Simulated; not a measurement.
Task: These are the eigenvalues of the occupied orbitals of an atom or ion with whole-number occupations (Ry). Method: scalar-relativistic Kohn-Sham, PBE, spin-polarised, spherical densities, finite nucleus; Fermi nuclear charge, rms radius of each element as measured or else 0.836 A^(1/3) + 0.57 fm; computed with a radial shooting solver on a logarithmic mesh with Libxc functionals.

1s up: -8299.802
1s down: -8299.799
2s up: -1547.696
2s down: -1547.695
2p up: -1291.919
2p down: -1291.917
3s up: -391.2402
3s down: -391.2258
3p up: -319.9874
3p down: -319.9724
3d up: -256.8992
3d down: -256.8872
4s up: -100.8930
4s down: -100.8816
4p up: -77.59094
4p down: -77.58087
4d up: -53.71004
4d down: -53.69912
4f up: -28.26844
4f down: -28.25274
5s up: -24.25209
5s down: -24.20154
5p up: -17.10818
5p down: -17.04182
5d up: -9.48393
5d down: -9.39393
6s up: -5.95394
6s down: -5.80735
6p up: -4.16507
6p down: -4.02780
5f up: -2.74249

Which element is it, and in what charge state? The configuration may be excited.

Result: Z = 91, protactinium, charge +4: Pa4+ in [Hg] 5f2 6p(up 3, down 2). The list shows which subshells hold electrons but not how many an open one holds; the 1s level, -4149.9 hartree, gives Z - s = 91.1 by -(Z - s)^2/2, which with screening and relativity narrows Z to a few neighbours, and the depths of the outer levels then fix element, charge and occupations together.

Cost: the run behind this took 0.34 s of wall time on one thread (processor not recorded).
